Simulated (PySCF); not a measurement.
# No(99+): ionisation energy

No(99+) [He] 2s1 (2S) → No(100+) 1s2 (1S), as a difference of total energies. Calculation: PySCF 2.14, in an even-tempered Gaussian basis (17 s from 99 bohr⁻², ratio 2.2; 8 p from 150 bohr⁻², ratio 2.4; 5 d from 450 bohr⁻², ratio 2.4; 5 f from 670 bohr⁻², ratio 2.4; 4 g from 1000 bohr⁻², ratio 2.4); the spin-free X2C one-electron Hamiltonian (Gaussian nucleus). Correlated levels: nothing frozen; virtual orbitals above 40 to 60 times the deepest correlated orbital energy dropped. The calculations carry no spin-orbit coupling.

| method | ionisation energy (eV) |
| --- | --- |
| UHF | 42700.9 |
| LDA | 42676.3 |
| PBE | 42719.4 |
| PBE0 | 42714.8 |
| r2SCAN | 42698.7 |
| B97-3 | 42707.8 |
| BLYP | 42719.5 |
| MP2 (all electrons) | 42701.3 |
| SCS-MP2 (all electrons) | 42701.3 |

For this ion Breit and QED terms and the two-electron picture change, all absent here, outweigh the differences among the correlated methods.

For comparison: 42632 ± 6 eV (theoretical estimate listed by NIST; NIST Atomic Spectra Database, ionization energies).
